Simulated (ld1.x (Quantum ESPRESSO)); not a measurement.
u(r) = r·R(r): atom against pseudo-atom (Bk)

Columns: radius, all-electron u(r) and pseudo u(r) of the 6s shell (level -56.32 eV) of berkelium in the configuration [Xe] 4f14 5d10 5f8.5 6s2 6p6 6d0.5 7s2 7p0; PBE, scalar-relativistic, PAW scheme, ld1.x (Quantum ESPRESSO) 7.5.

```
r (bohr)  all-electron   pseudo
   0.200       -0.3510  -0.3886
   0.400        0.3981  -0.7312
   0.600        0.3876  -0.9900
   0.800       -0.3865  -1.1418
   1.000       -0.9088  -1.1815
   1.200       -1.0565  -1.1216
   1.400       -0.9799  -0.9883
   1.600       -0.8133  -0.8153
   1.800       -0.6331  -0.6354
   2.000       -0.4734  -0.4742
   2.200       -0.3446  -0.3446
   2.400       -0.2462  -0.2462
   2.600       -0.1737  -0.1737
   2.800       -0.1213  -0.1213
   3.000       -0.0841  -0.0841
   3.200       -0.0580  -0.0580
   3.400       -0.0398  -0.0398
   3.600       -0.0273  -0.0273
   3.800       -0.0186  -0.0186
   4.000       -0.0127  -0.0127
   4.200       -0.0086  -0.0086
   4.400       -0.0058  -0.0058
   4.600       -0.0039  -0.0039
   4.800       -0.0027  -0.0027
   5.000       -0.0018  -0.0018
   5.200       -0.0012  -0.0012
```

(1) How many radial nodes do the two functions have?

(2) At about which radius was the pseudo-wave matched?

(3) Where does each function peak?

(4) Is the pseudo-wave norm-conserving?

## Answers

(1) The all-electron 6s function has n − l − 1 = 5 (the table is too coarse to show those close to the nucleus); the pseudo-wave has 0, since the states of the same l below it are removed with the core.

(2) 2.20 bohr, where the columns begin to agree (steps of 0.20 bohr).

(3) Outermost all-electron maximum near 1.20 bohr, pseudo maximum near 1.00 bohr (to the table’s step).

(4) No, it belongs to a PAW set: the norm inside the radius is not constrained, and the difference is carried by the augmentation charge.

The run behind this took 2.8 s of wall time on one thread (processor not recorded).
